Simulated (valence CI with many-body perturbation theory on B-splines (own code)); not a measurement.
# Level structure of Mt⁵⁺

Calculated by valence CI with perturbative core correlation (CI+MBPT): four valence electrons over a frozen Dirac-Fock core [Rn] 5f14, radial functions for each j: 9 s, 9 p, 10 d, 8 f, 5 g, 3 h, 1 i, with the one-electron correlation potential Σ1 (screened to all orders), the two-electron term Σ2, the three-electron term Σ3, Breit, model QED; selected single and double excitations, second order for the rest, scaled by the run's own slope (own B-spline code, finite nucleus).

No measured spectrum was set against this ion. As an estimate, terms of the open shell hold to 2 to 4 % of their energy, and close levels can change places; different configurations can be misplaced against each other by 1,000 to 8,000 cm⁻¹. Core correlation moves these levels by up to 14000 cm⁻¹, and in measured spectra 5 to 20 % of such shifts remained as error; rates that hang on mixing are uncertain with them. The start configuration was taken from a lighter ion of the sequence.

Levels 46 to 62 of 62, with energies above the lowest level, (6d3/2^4) J=0. "Leading %" is the weight of the configuration and term that name the level; weights of strongly mixed levels are sums over their largest components and can fall short. In the jj column 3d3/2^4 stands for four electrons in 3d with j = 3/2. Lifetimes count E1, E2, E3, M1 and M2 decay at the calculated energies, and are blank where another channel may lead or the interval is too uncertain; long ones can be off by a factor of two.

| No. | Configuration | Term | J | E (eV) | Leading % | Second component | Lifetime | g | Leading jj |
| --- | --- | --- | --- | --- | --- | --- | --- | --- | --- |
| 46 | 6d4 | 3F | 4 | 11.938 | 39 | 22 % 6d4 1G | 1.51 ms | 1.147 | 6d5/2^4 (74 %) |
| 47 | 6d4 | 1G | 4 | 12.423 | 26 | 18 % 6d3.7s 3G | 1.96 ms | 1.114 | 6d3/2 6d5/2^2 7s (33 %) |
| 48 | 6d3.7s | 5P | 2 | 12.499 | 19 | 16 % 6d3.7s 3D | 2.13 ms | 1.181 | 6d3/2 6d5/2^2 7s (39 %) |
| 49 | 6d3.7s | 3F | 3 | 12.730 | 51 | 15 % 6d3.7s 3D | 1.41 ms | 1.089 | 6d3/2 6d5/2^2 7s (78 %) |
| 50 | 6d3.7s | 3F | 2 | 12.776 | 30 | 26 % 6d3.7s 3D | 1.73 ms | 1.015 | 6d3/2 6d5/2^2 7s (49 %) |
| 51 | 6d3.7s | 3P | 1 | 12.865 | 46 | 19 % 6d3.7s 5P | 1.52 ms | 1.605 | 6d3/2 6d5/2^2 7s (73 %) |
| 52 | 6d3.7s | 3H | 6 | 13.076 | 97 |  | 3.88 ms | 1.166 | 6d3/2 6d5/2^2 7s (97 %) |
| 53 | 6d3.7s | 3F | 4 | 13.234 | 47 | 31 % 6d3.7s 3H | 1.94 ms | 1.066 | 6d3/2 6d5/2^2 7s (95 %) |
| 54 | 6d4 | 1D | 2 | 13.422 | 42 | 14 % 6d4 3F | 1.50 ms | 1.047 | 6d5/2^4 (32 %) |
| 55 | 6d3.7s | 3F | 3 | 13.603 | 54 | 22 % 6d3.7s 3D | 1.89 ms | 1.163 | 6d3/2 6d5/2^2 7s (66 %) |
| 56 | 6d3.7s | 1H | 5 | 13.923 | 53 | 34 % 6d3.7s 3H | 2.45 ms | 1.044 | 6d3/2 6d5/2^2 7s (87 %) |
| 57 | 6d3.7s | 3D | 3 | 13.957 | 60 | 30 % 6d3.7s 3F | 1.99 ms | 1.253 | 6d3/2 6d5/2^2 7s (85 %) |
| 58 | 6d3.7s | 3P | 1 | 14.027 | 40 | 36 % 6d3.7s 3D | 1.08 ms | 1.005 | 6d3/2 6d5/2^2 7s (67 %) |
| 59 | 6d3.7s | 3P | 0 | 14.057 | 74 | 19 % 6d4 1S | 1.54 ms |  | 6d3/2 6d5/2^2 7s (64 %) |
| 60 | 6d3.7s | 3P | 2 | 14.209 | 35 | 22 % 6d3.7s 3D | 1.40 ms | 1.194 | 6d3/2 6d5/2^2 7s (62 %) |
| 61 | 6d2.7s2 | 3F | 2 | 14.326 | 31 | 18 % 6d3.7s 3D | 2.18 ms | 0.964 | 6d3/2^2 7s^2 (46 %) |
| 62 | 6d3.7s | 3F | 4 | 14.423 | 58 | 11 % 6d3.7s 1G | 1.61 ms | 1.192 | 6d3/2 6d5/2^2 7s (77 %) |

Where two levels of one J and parity lie close, their mixing, g and order are uncertain.

Run time: the calculation behind this took 7.7 min of wall time on one thread of Intel Xeon at 2.3 GHz. The host was shared with other jobs, which can slow a run.
